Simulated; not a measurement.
Values are calculated unless marked as measured or tabulated.
How relativity changes the ionisation of neutral bohrium ([Rn] 5f14 6d5 7s2) to Bh+ ([Rn] 5f14 6d4 7s2). Spin-unpolarised spherical Kohn-Sham, PBE, point nucleus unless stated (finite: rms radius 5.9733 fm), a radial shooting solver on a logarithmic mesh with Libxc functionals. A level marked "c x" has the speed of light scaled by that factor and shares open shells by 2j + 1; other Dirac levels either fill j = l - 1/2 first or share by 2j + 1.

level,E(Bh) (hartree),E(Bh+) (hartree),IE (eV),HOMO,<r> HOMO (bohr)
non-rel.,-36739.2858,-36738.8554,11.710,7s,3.732
scalar-rel.,-41569.1574,-41568.8433,8.549,6d,2.215
"scalar-rel., finite nucleus",-41479.8059,-41479.4904,8.586,6d,2.213
"Dirac, 2j+1 shares",-41885.2921,-41884.9759,8.606,6d5/2,2.314
"Dirac, low j first",-41885.4103,-41885.1370,7.437,6d5/2,2.362
"Dirac, 2j+1 shares, finite nucleus",-41792.6575,-41792.3399,8.643,6d5/2,2.311
"Dirac, c x 1.25",-39520.8181,-39520.4586,9.782,6d5/2,2.191
"Dirac, c x 100",-36739.6376,-36739.2072,11.710,7s1/2,3.731

NIST Atomic Spectra Database: 7.7 eV (semi-empirical). The relativistic part of the total energy of Bh is -5053 hartree (Dirac, 2j+1 shares, finite nucleus), 14 % of the non-relativistic value. Spin polarisation and multiplet splitting of open shells are left out at every level.

Beside tabulated values, note that relativity, absent from the non-relativistic runs, is large for the heavy elements, and spin-unpolarised runs miss the spin-polarisation part of the exchange energy of open shells, and scalar-relativistic runs lack spin-orbit coupling.

Run times: 16 timed runs behind this took 0.14 to 0.23 s of wall time each (median 0.21 s), on one thread (processor not recorded).
